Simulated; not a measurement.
Reactions of `FCBI`.

Computed with an electronic-structure code on PBE0-D4/def2-TZVP structures; ΔE is electronic, products minus reactants. CCSD(T)/CBS is the MP2 limit (def2-TZVPP, def2-QZVPP) plus CCSD(T) − MP2 in def2-TZVPP, frozen cores. This one scheme is used for every species, atoms too. Functionals use def2-TZVPP. No spin–orbit coupling; open shells (•) take unrestricted orbitals. Spin–orbit coupling would lower the free atoms: a little for B, C, F; strongly for I. def2 core potentials past Kr. For I, Se outer-core shells are correlated without core-valence functions, so the limit isn't a true one: a few kJ/mol of doubt a bond, and 10 to 20 or more in all where bonds break to atoms. Scalar relativity is left out up to krypton. One conformer a species, not always the lowest.

```json
{"reaction": "`FCBI` + NH₃ → `NBCF` + HI", "CCSD(T)/CBS(def2) (kJ/mol)": "-72"}
{"reaction": "`FCBI` + H₂O → `OBCF` + HI", "CCSD(T)/CBS(def2) (kJ/mol)": "?"}
{"reaction": "`FCBI` + `C=C` → `C=CBI` + `CF`", "CCSD(T)/CBS(def2) (kJ/mol)": "-31"}
{"reaction": "`FCBI` → `BI` + `[CH]F`", "CCSD(T)/CBS(def2) (kJ/mol)": "402"}
{"reaction": "`FCBI` + H₂ → `CBI` + H–F", "CCSD(T)/CBS(def2) (kJ/mol)": "-130"}
{"reaction": "`FCBI` + `C=N` → `C=NBI` + `CF`", "CCSD(T)/CBS(def2) (kJ/mol)": "-105"}
{"reaction": "`FCBI` + `C[SeH]` → `C[Se]BCF` + HI", "CCSD(T)/CBS(def2) (kJ/mol)": "?"}
{"reaction": "`FCBI` + `[NH2][Zn][OH]` → `[NH2][Zn][O]CF` + `BI`", "CCSD(T)/CBS(def2) (kJ/mol)": "34"}
{"reaction": "`FCBI` → B• + C• + F• + 3 H• + I•", "CCSD(T)/CBS(def2) (kJ/mol)": "?"}
{"reaction": "`FCBI` + `BB` → `BBCBI` + H–F", "CCSD(T)/CBS(def2) (kJ/mol)": "-129"}
```

Question: Fill in the missing values. (Estimate.)

Answer: the program gave: `FCBI` + H₂O → `OBCF` + HI: -59.9 kJ/mol; `FCBI` + `C[SeH]` → `C[Se]BCF` + HI: -15.0 kJ/mol; `FCBI` → B• + C• + F• + 3 H• + I•: +2411.7 kJ/mol.

Largest T1 diagnostic: 0.018, for `[CH]F`.

Wall-clock times of runs on species here (2 to 11 atoms): PBE0-D4/def2-TZVPP single point (22 runs), 0.05 to 4.4 s each on 2 to 4 threads; CCSD(T)/def2-QZVPP single point (10 runs), 0.15 to 21 s each on 2 to 4 threads, plus one NVIDIA H100 GPU for one of the runs; PBE0-D4/def2-TZVP relaxation (22 runs), 0.15 to 52 s each on 2 to 4 threads, plus one NVIDIA H100 GPU for one of the runs; MP2/def2-QZVPP single point (10 runs), 3.2 to 27 s each on 2 to 4 threads. They ran on various AMD EPYC, Arm Neoverse and Intel Xeon processors (where recorded). Some hosts and some GPUs were shared, and the program was a development build.
